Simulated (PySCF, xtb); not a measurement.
Ga(F)2(OH)(SH2) (F2GaH3OS), SMILES S.[F][Ga]([OH])[F] (of its parts, which are bonded in the computed structure), neutral, multiplicity 1. Other conformers were not sampled.

Harmonic wavenumbers (cm⁻¹) from GFN2-xTB (xtb) at its own minimum, in rising order: 30, 72, 110, 138, 148, 172, 212, 253, 427, 467, 484, 499, 534, 659, 1099, 2369, 2381, 3652.

Problem. What does PySCF with PBE0-D3(BJ)/def2-SVP give at its own minimum? (The exact figures need the calculation; the answer reports its results.)

Solution. 59, 99, 126, 172, 181, 194, 213, 244, 444, 490, 649, 722, 735, 825, 1182, 2697, 2719, 3916. Paired by order, the mean absolute difference is 110 cm⁻¹ and the zero-point energies are 19.6 and 22.4 kcal/mol.
